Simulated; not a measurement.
Reaction (formal exchange of groups at a C–Si bond): `CS[SiH](C)S` + `CC(=O)CC=O` → `CC(=O)CC(C)=O` + `CS[SiH2]S`

Isolated molecules relaxed with PBE0-D4/def2-TZVP; ΔE leaves out vibrations. CCSD(T)/CBS is the MP2 limit (def2-TZVPP, def2-QZVPP) plus CCSD(T) − MP2 in def2-TZVPP, frozen cores. DFT in def2-TZVPP. B3LYP here is the variant with VWN-RPA as its local correlation; programs differ in this. One conformer a species, not always the lowest.

`CS[SiH](C)S`:

Cartesian coordinates in Å:
```
C 1.959 0.694 0.117
S 1.000 0.534 -1.416
Si -0.745 -0.435 -0.688
C -1.664 0.541 0.605
S -0.291 -2.307 0.256
H 2.966 0.994 -0.170
H 2.006 -0.261 0.641
H 1.534 1.457 0.768
H -1.560 -0.637 -1.913
H -1.949 1.515 0.204
H -1.045 0.700 1.491
H -2.568 0.011 0.913
H 0.357 -2.807 -0.809
```

`CC(=O)CC=O`:

```xyz
12

C     0.514    0.221   -1.642
C     0.479    0.604   -0.194
O     1.363    1.219    0.347
C    -0.730    0.142    0.605
C    -0.286   -0.841    1.662
O    -0.771   -1.926    1.808
H    -0.346    0.654   -2.162
H     0.423   -0.866   -1.739
H     1.439    0.563   -2.102
H    -1.511   -0.309   -0.007
H    -1.121    1.022    1.125
H     0.547   -0.483    2.299
```

`CC(=O)CC(C)=O`:

```xyz
15

C    -1.964    1.037    0.195
C    -0.527    0.926    0.605
O     0.201    1.877    0.732
C    -0.002   -0.490    0.806
C     0.527   -0.964   -0.541
C     1.965   -0.655   -0.824
O    -0.200   -1.513   -1.330
H    -2.602    0.717    1.025
H    -2.203    2.062   -0.078
H    -2.164    0.355   -0.636
H     0.796   -0.455    1.548
H    -0.801   -1.163    1.114
H     2.600   -1.245   -0.156
H     2.167    0.397   -0.601
H     2.208   -0.885   -1.859
```

`CS[SiH2]S`:

Z-matrix (Å, degrees):
```
C
S 1 1.815
H 1 1.090 2 110.6
H 1 1.089 2 106.8 3 -118.8
H 1 1.090 2 110.9 3 122.4
Si 2 2.118 1 99.9 3 -55.2
S 6 2.138 2 113.7 1 58.3
H 6 1.485 2 112.2 1 -57.8
H 6 1.482 2 104.7 1 -178.7
H 7 1.344 6 94.4 2 59.4
```

| level | ΔE (eV) |
| --- | --- |
| B97M-V | 0.12 |
| B3LYP-D4 | 0.13 |

Q: What does CCSD(T)/CBS give? (Best estimate.)

A: the program gave: +0.15 eV. The listed levels differ from it by -0.03, -0.02 eV.

Largest T1 diagnostic among the species: 0.015.

Leaving LDA and LC-ωPBE aside and taking each functional with its dispersion term where it has one, the values, not all of them listed here, spread over 0.03 eV, from ωB97X-V to ωB97M-V. LDA lies −0.07 eV from PBE without D4. At CCSD(T), def2-SVP lies −0.12 eV from the extrapolated value and def2-TZVPP −0.01 eV.

CCSD(T)/CBS has its own doubt, a few kJ/mol and more with outer-core shells, so smaller differences from it don't rank the levels.

Wall times of runs on species here (10 to 15 atoms): LC-wPBE/def2-TZVPP single point (4 runs), 1.5 to 3.8 s each; CCSD(T)/def2-SVP single point (4 runs), 3 to 16 s each; wB97X-V/def2-TZVPP single point (4 runs), 3.8 to 12 s each; wB97M-V/def2-TZVPP single point (4 runs), 5.5 to 17 s each; PBE0-D4/def2-TZVP relaxation (4 runs), 23 to 45 s each; CCSD(T)/def2-TZVPP single point (4 runs), 67 s to 9.1 min each. They ran on 2 to 8 threads of various AMD EPYC, Arm Neoverse and Intel Xeon processors. The hosts were shared, so the times are rough. The program was a development build.
